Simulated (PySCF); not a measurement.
# Identify the compound

Molecular formula: C7H3F3. Simulated spectra:

¹H NMR (500 MHz, computed): δ 6.58 (m, 1H), 6.25 (m, 1H), 2.45 (s, 1H).

¹³C{¹H} NMR (computed): δ 145.9 (CH), 132.0 (C), 127.8 (CH), 102.3 (C), 89.5 (CH), 72.7 (C), 70.8 (C).

- PBE0/pcSseg-1 with gauge-including orbitals
- coordinates at the GFN2-xTB level
- code: PySCF 2.14.0 with density-fitted response routines
- in vacuum, averaged over atoms made equivalent by symmetry, fast rotation or ring inversion, non-relativistic, a single conformation

Shifts are taken against calculated references (same method and geometry level): ¹H (σ = 31.72 ppm) and ¹³C (σ = 186.93 ppm) against TMS.

Which candidate is it?
A. C#CC(C#C)=CC(F)(F)F
B. C#CC#C/C=C\C(F)(F)F
C. C#C/C=C/C#CC(F)(F)F

Answers

B. 

- Rings plus π bonds: 5 (no ring in the answer).
- 7 carbon signals for 7 carbons: no two carbons are equivalent.
- Carbon types of the structure: 4 × C, 3 × CH, which accounts for all hydrogens.
- δC 145.9, 127.8: alkene CH; an sp2 carbon of a C=C bond.
- δC 132.0: CF3 carbon; 3 electronegative neighbours deshield it.
- δC 102.3, 72.7, 70.8: alkyne carbon; the triple bond shields along its axis, which puts it between sp3 and sp2 carbons.
- δC 89.5: terminal alkyne carbon; sp carbons lie upfield of alkene carbons because the cylindrical π system leaves one tensor component strongly shielded.
- δH 6.58, 6.25: hydrogen on an alkene CH; a vinylic proton, deshielded by the sp2 carbon and the C=C anisotropy.

The others: C#CC(C#C)=CC(F)(F)F has carbons computed at 146.4, 132.3, 122.3, 102.6, 94.7, 83.9, 81.0; C#C/C=C/C#CC(F)(F)F has carbons computed at 136.9, 127.2, 124.8, 101.9, 92.7, 92.2, 85.9.

Splittings by ¹⁹F in the carbon and heteronuclear signals aren't shown, as no couplings were computed. Shifts are as computed. Against solution values, carbons near 30 ppm lie about +3 ppm off and those near 130 ppm about +5 ppm. Of 1211 compounds with measured shifts, 218 miss one by over three times the rms of a fit or turn the order of signals round; such compounds aren't used in these exercises. No couplings were computed; multiplicities are counted from neighbouring protons, with m where these are inequivalent, close in shift, in a saturated or five-membered ring or joined by F or P, and br s for small geminal =CH2 splittings.

Run times: 3 timed runs behind this (PBE0/pcSseg-1 NMR shielding; inputs of 13 atoms) took 22 to 59 s of wall time each, on one thread of Arm Neoverse N1 or Intel Xeon 6975P-C (where recorded). Some hosts were shared, so the times are rough.
